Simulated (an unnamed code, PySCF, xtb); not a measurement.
Energy difference R1 + R2 → P1, each structure at its B3LYP-D3(BJ)/def2-TZVP stationary point, reached from a drawn start (curvature not checked).
R1, FH5OSi (SMILES F[SiH3].O) (charge 0, multiplicity 1):
```xyz
8

Si    -0.01990    -0.05615     1.08071
F      0.08057    -0.12479     2.69350
H      1.37379    -0.03933     0.59333
H     -0.73947     1.19224     0.77034
H     -0.74750    -1.26822     0.66482
O     -0.25680     0.06900    -1.66189
H      0.11399     0.87945    -2.02764
H      0.19531    -0.65220    -2.11306
```
P1, FH7O2Si (SMILES F[SiH3].O.O) (charge 0, multiplicity 1):
```xyz
11

Si    -0.026    -0.706     1.541
F      0.015    -0.478     3.147
H      1.358    -1.061     1.180
H     -0.445     0.611     1.012
H     -1.012    -1.775     1.326
O     -0.128    -0.983    -1.057
H     -0.008    -0.084    -1.416
H      0.589    -1.515    -1.415
O      0.141     1.751    -1.595
H      0.078     2.018    -0.669
H     -0.562     2.224    -2.054
```
R2: H2O (SMILES O), charge 0, multiplicity 1.

P less R. No zero-point or thermal terms. One arrangement of each flexible species, with no search for the lowest. No counterpoise correction.

Programs: unnamed code (Gaussian basis) for Hartree–Fock, density functionals and correlated methods; PySCF for the D3/D4 terms; xtb for the GFN methods. All values are computed, each at the level named.

One of these levels gives -31.5 kJ/mol for the reaction energy. Which?
A. GFN1-xTB
B. B3LYP/def2-TZVPPD
C. r2SCAN-D4/def2-TZVPPD

C, r2SCAN-D4/def2-TZVPPD. The others give -38.6 (GFN1-xTB), -23.8 (B3LYP/def2-TZVPPD)

The unnamed code is a program for electronic structure.
